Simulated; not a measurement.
Task: All-electron atom: Md LXXXIX in [Ne] 3s2 3p1. All-electron calculation, scalar-relativistic Kohn-Sham, LDA (Slater exchange, Perdew-Wang correlation), spin-polarised, spherical densities, finite nucleus; open shells are filled with parallel spins first (spin-orbit coupling, left out, can overturn this in heavy ions); Fermi nuclear charge, rms radius 5.89 fm (estimated from 0.836 A^(1/3) + 0.57 fm). Program: a radial shooting solver on a logarithmic mesh with Libxc functionals. Some entries of the table are withheld. Estimate them.

orbital  occ.  eigenvalue (hartree)  r(max) (bohr)
1s up       1             -5708.845       0.006781
1s down     1             -5708.607       0.006780
2s up       1             -1366.387        0.04135
2s down     1             -1366.179        0.04135
2p up       3             -1159.206        0.03630
2p down     3             -1158.948        0.03630
3s up       1             -552.4014         0.1137
3s down     1             -551.6136         0.1137
3p up       1             -493.0389            (1)
3p down     0             -492.2564            (2)
3d up       0             -458.3922        0.09385
3d down     0             -457.7153        0.09376
4s up       0             -293.1689            (3)
4s down     0             -292.8089            (4)

Result: 
(1) 3p up r(max) (bohr): 0.1169
(2) 3p down r(max) (bohr): 0.1168
(3) 4s up r(max) (bohr): 0.2275
(4) 4s down r(max) (bohr): 0.2277

The calculation behind this took 0.16 s (wall time) on one thread (processor not recorded).
